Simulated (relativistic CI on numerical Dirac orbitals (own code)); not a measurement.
**Energy levels of Mt16+**

Calculated at this level of theory: Dirac-Coulomb-Breit CI, orbitals from a KLI potential per configuration, a model potential for QED, unscaled Slater integrals (own radial code, finite nucleus).

Configurations in the expansion (outside the closed core [Xe] 4f14 5d10): 5f7.6s2.6p6, 5f9.6s2.6p4, 5f8.6s2.6p5, 5f8.6s.6p6, 5f9.6s.6p5, 5f6.6s2.6p6.7s, 5f8.6p6.7s, 5f6.6s2.6p6.8s. Levels of other configurations are missing.

```tsv
No.	Configuration	Term	J	E (cm⁻¹)	%	jj configuration (%)
1	5f9(4I°).6p4(3P)	6K°	19/2	0.0	39	5f7/2^3 6p3/2^2 (78)
2	5f9(4I°).6p4(3P)	6I°	17/2	12626.9	37	5f7/2^3 6p3/2^2 (80)
3	5f9(6H°).6p4(3P)	6H°	15/2	13117.4	39	5f7/2^3 6p3/2^2 (78)
4	5f9(4F°).6p4(3P)	6G°	13/2	13749.6	32	5f7/2^3 6p3/2^2 (83)
5	5f9(4G°).6p4(3P)	6H°	15/2	18817.9	35	5f7/2^3 6p3/2^2 (77)
6	5f9(4F°).6p4(1D)	4G°	11/2	23764.8	29	5f7/2^3 6p3/2^2 (84)
7	5f9(4I°).6p4(1D)	4H°	13/2	24401.6	29	5f7/2^3 6p3/2^2 (84)
8	5f9(4F°).6p4(3P)	4D°	7/2	24931.7	24	5f7/2^3 6p3/2^2 (89)
9	5f9(4F°).6p4(3P)	4F°	9/2	28465.3	28	5f7/2^3 6p3/2^2 (85)
10	5f9(4G°).6p4(3P)	6G°	13/2	28923.5	30	5f7/2^3 6p3/2^2 (72)
11	5f9(4I°).6p4(1D)	4G°	11/2	31027.0	25	5f7/2^3 6p3/2^2 (83)
12	5f9(2P°).6p4(1D)	2D°	5/2	33680.7	17	5f7/2^3 6p3/2^2 (88)
13	5f9(2D°).6p4(3P)	4P°	1/2	34180.8	30	5f7/2^3 6p3/2^2 (90)
14	5f9(4G°).6p4(1D)	4F°	9/2	34565.3	21	5f7/2^3 6p3/2^2 (80)
15	5f9(4G°).6p4(3P)	4G°	11/2	35772.9	29	5f7/2^3 6p3/2^2 (75)
16	5f9(6H°).6p4(3P)	8I°	17/2	37844.9	36	5f5/2^5 5f7/2^4 6p3/2^2 (78)
17	5f9(2P°).6p4(3P)	4D°	7/2	40409.3	20	5f7/2^3 6p3/2^2 (82)
18	5f9(4F°).6p4(3P)	2D°	5/2	41122.5	16	5f7/2^3 6p3/2^2 (83)
19	5f9.6s2.6p4	6H°	15/2	41520.2	24	5f5/2^5 5f7/2^4 6p3/2^2 (77)
20	5f9.6s2.6p4	4D°	3/2	42505.0	15	5f7/2^3 6p3/2^2 (85)
21	5f9(4G°).6p4(1D)	4D°	7/2	43830.3	20	5f7/2^3 6p3/2^2 (79)
22	5f9(6H°).6p4(1D)	6H°	13/2	46645.4	31	5f5/2^5 5f7/2^4 6p3/2^2 (78)
23	5f9(4I°).6p4(1S)	4I°	15/2	46919.2	28	5f7/2^3 6p3/2^2 (62)
24	5f9(2F°).6p4(3P)	4G°	11/2	47478.0	19	5f7/2^3 6p3/2^2 (48)
25	5f9(2F°).6p4(3P)	4F°	9/2	48730.5	19	5f7/2^3 6p3/2^2 (50)
26	5f9(2K°).6p4(3P)	4L°	19/2	49107.0	21	5f5/2^5 5f7/2^4 6p3/2^2 (72)
27	5f9.6s2.6p4	2D°	5/2	49712.5	13	5f7/2^3 6p3/2^2 (68)
28	5f9(6H°).6p4(1D)	6G°	11/2	50864.0	23	5f5/2^5 5f7/2^4 6p3/2^2 (78)
29	5f9(2D°).6p4(3P)	4F°	9/2	51333.9	24	5f7/2^3 6p3/2^2 (72)
30	5f9(2F°).6p4(3P)	4F°	7/2	51334.4	16	5f7/2^3 6p3/2^2 (66)
31	5f9.6s2.6p4	4I°	15/2	54207.4	15	5f5/2^5 5f7/2^4 6p3/2^2 (58)
32	5f9(4G°).6p4(3P)	6F°	3/2	54359.4	19	5f7/2^3 6p3/2^2 (56)
33	5f9(4G°).6p4(3P)	6H°	13/2	54815.0	21	5f5/2^5 5f7/2^4 6p3/2^2 (83)
34	5f9(4G°).6p4(3P)	4F°	3/2	56664.4	20	5f7/2^3 6p3/2^2 (62)
35	5f9(4F°).6p4(3P)	6F°	9/2	56666.6	20	5f5/2^5 5f7/2^4 6p3/2^2 (68)
36	5f9(4G°).6p4(3P)	6F°	5/2	56809.7	23	5f5/2^5 5f7/2^4 6p3/2^2 (56)
37	5f9(6H°).6p4(3P)	6I°	17/2	57267.7	21	5f5/2^5 5f7/2^4 6p3/2^2 (83)
38	5f9(6F°).6p4(3P)	6G°	11/2	57451.7	19	5f5/2^5 5f7/2^4 6p3/2^2 (80)
39	5f9(4F°).6p4(1S)	4F°	9/2	57574.8	25	5f5/2^5 5f7/2^4 6p3/2^2 (48)
40	5f9(6F°).6p4(1D)	6D°	7/2	57587.2	14	5f5/2^5 5f7/2^4 6p3/2^2 (54)
41	5f9(4G°).6p4(3P)	6F°	1/2	58495.4	31	5f7/2^3 6p3/2^2 (46)
42	5f9(6H°).6p4(3P)	6H°	15/2	59501.8	24	5f5/2^5 5f7/2^4 6p3/2^2 (86)
43	5f9(4K°).6p4(3P)	6L°	21/2	59621.5	32	5f5/2^5 5f7/2^4 6p3/2^2 (98)
44	5f9(4G°).6p4(1S)	4G°	11/2	60406.9	24	5f5/2^5 5f7/2^4 6p3/2^2 (57)
45	5f9(6F°).6p4(1D)	6G°	13/2	60806.9	19	5f5/2^5 5f7/2^4 6p3/2^2 (77)
```

Energies count from the lowest computed level; ° marks odd parity. Percentages are summed over parent terms; the parents shown are those of the largest component, closed shells are left out there. Filled j subshells are mostly left out of the jj labels.

The mean weight of the leading LS term, summed over parents, in these 45 levels is 24 %, and that of the leading jj configuration (from the same eigenvectors) 74 %, so jj coupling describes them better and the LS labels are nominal.

At this charge energies of transitions that change n are usually good to better than 1 %, and those within a shell (Δn = 0) to a few per cent. Terms inside the open d or f shell come out 10 to 20 % too wide with unscaled integrals. The computed lowest level isn't the tabulated ground level, which NIST ASD gives as 5f7 8S°7/2.

LS names give the leading component of a level, which can be under half, so a name can repeat, a term be missing and a line seem to break the LS rules.

Time and hardware: the run behind this took 16 s (wall time) on one thread (processor not recorded).
